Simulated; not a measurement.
Program: an electronic-structure code.

Input:

```yaml
crystal:
  periodic: [false, false, false]
  atoms:
    - { symbol: C, position_ang: [0.202113, -2.738204, 0.392498] }
    - { symbol: B, position_ang: [0.157512, -1.226361, -0.071981] }
    - { symbol: Si, position_ang: [1.890903, -0.172908, -0.142536] }
    - { symbol: S, position_ang: [-1.460516, -0.611717, -0.514104] }
    - { symbol: C, position_ang: [-1.306694, 1.165114, -0.986909] }
    - { symbol: Si, position_ang: [-1.215205, 2.277875, 0.552936] }
    - { symbol: H, position_ang: [-0.775574, -3.2501, 0.41555] }
    - { symbol: H, position_ang: [0.877608, -3.317651, -0.264903] }
    - { symbol: H, position_ang: [0.646273, -2.808525, 1.404097] }
    - { symbol: H, position_ang: [2.965149, -1.006252, -0.79071] }
    - { symbol: H, position_ang: [1.842956, 1.13502, -0.884731] }
    - { symbol: H, position_ang: [2.368065, 0.132177, 1.252639] }
    - { symbol: H, position_ang: [-2.20626, 1.402362, -1.57918] }
    - { symbol: H, position_ang: [-0.429996, 1.305276, -1.638622] }
    - { symbol: H, position_ang: [-0.016902, 1.904193, 1.370367] }
    - { symbol: H, position_ang: [-2.450511, 2.088857, 1.379841] }
    - { symbol: H, position_ang: [-1.107719, 3.720344, 0.145947] }
basis:
  gaussian: { orbitals: "6-31G*" }
hamiltonian:
  xc: pbe
  dispersion: d4
neb:
  order_check: false
  images: 5
  f_tol: 0.05
  max_iterations: 8
  final_atoms:
    - { symbol: C, position_ang: [0.20229048, -2.73894176, 0.39267713] }
    - { symbol: B, position_ang: [0.1576115, -1.22626626, -0.06888051] }
    - { symbol: Si, position_ang: [1.89155242, -0.17443234, -0.14196081] }
    - { symbol: S, position_ang: [-1.46061868, -0.60960491, -0.50652778] }
    - { symbol: C, position_ang: [-1.3045354, 1.16563456, -0.98505687] }
    - { symbol: Si, position_ang: [-1.21769819, 2.28183165, 0.55322274] }
    - { symbol: H, position_ang: [-0.77894179, -3.24251281, 0.44140087] }
    - { symbol: H, position_ang: [0.67721748, -2.81985625, 1.38973527] }
    - { symbol: H, position_ang: [0.8521725, -3.32018203, -0.2896332] }
    - { symbol: H, position_ang: [2.962774, -1.0097648, -0.79174114] }
    - { symbol: H, position_ang: [1.84267551, 1.13249274, -0.88525845] }
    - { symbol: H, position_ang: [2.37046865, 0.13038626, 1.25221608] }
    - { symbol: H, position_ang: [-2.20204382, 1.40052211, -1.58119792] }
    - { symbol: H, position_ang: [-0.42543612, 1.30307458, -1.63407117] }
    - { symbol: H, position_ang: [-0.01752379, 1.91423352, 1.37059756] }
    - { symbol: H, position_ang: [-2.45233199, 2.08858419, 1.38003428] }
  initial_path: idpp
```

Run as:

```bash
$ dft run input.yaml --threads 2 --pin off --max-ram 3072MiB --backend cpu --events-out ev --progress --plain --runs-dir out
```

Task: What happens when this is run?

Result: The input was rejected before any iteration.

```
Error: invalid value for `neb.final_atoms`: lists 16 atoms but crystal.atoms has 17 — the final endpoint must contain the same atoms in the same order
```

Timing: the PBE-D4/6-31G* path search behind this (17 atoms in its input) lasted 0.02 s of wall time on 2 threads of AMD EPYC 9R45 (Zen 5). The host was shared, so the time is rough. The program was a development build.
